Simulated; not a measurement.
Values are calculated unless marked as measured or tabulated.
Sr2+, 36 electrons, occupied as [Ar] 3d10 4s1.5 4p6 5s0.5 (fractional occupations, a model configuration). Level of theory: Dirac Kohn-Sham, LDA (Slater exchange, Perdew-Wang correlation), spin-unpolarised, spherical densities, finite nucleus; Fermi nuclear charge, rms radius 4.224 fm (a radial shooting solver on a logarithmic mesh with Libxc functionals).

Radial electron density D(r) = 4 pi r^2 rho(r):

```
   r/bohr * D(r) (the largest magnitude, 57.2, reaches the edge; | marks zero)
 0.003105 |   *
 0.003586 |    *
 0.004141 |      *
 0.004783 |        *
 0.005524 |          *
 0.006379 |            *
 0.007367 |               *
 0.008508 |                  *
 0.009748 |                      *
  0.01126 |                          *
    0.013 |                              *
  0.01501 |                                   *
  0.01734 |                                      *
  0.02003 |                                          *
  0.02313 |                                            *
  0.02671 |                                             *
  0.03085 |                                             *
  0.03534 |                                           *
  0.04081 |                                         *
  0.04714 |                                       *
  0.05444 |                                     *
  0.06287 |                                      *
   0.0726 |                                         *
  0.08385 |                                             *
  0.09684 |                                                  *
   0.1118 |                                                      *
   0.1281 |                                                      *
    0.148 |                                                   *
   0.1709 |                                            *
   0.1974 |                                     *
   0.2279 |                                *
   0.2632 |                               *
    0.304 |                                  *
   0.3511 |                                     *
   0.4055 |                                       *
   0.4645 |                                    *
   0.5365 |                             *
   0.6196 |                     *
   0.7155 |              *
   0.8264 |         *
   0.9543 |       *
    1.102 |      *
    1.273 |      *
     1.47 |     *
    1.684 |   *
    1.945 |  *
    2.246 | *
    2.594 |*
    2.996 *
     3.46 *
    3.996 *
    4.615 *
     5.33 *
    6.106 *
    7.052 *
    8.144 *
```

D(r) has 3 maxima, at r = 0.0276, 0.122, 0.396 bohr, and minima at 0.0562, 0.253 bohr, inside which lie 2.06, 11.05 electrons.

The calculation behind this took 0.14 s of wall time on one thread of Arm Neoverse N1. The host was shared with other jobs.
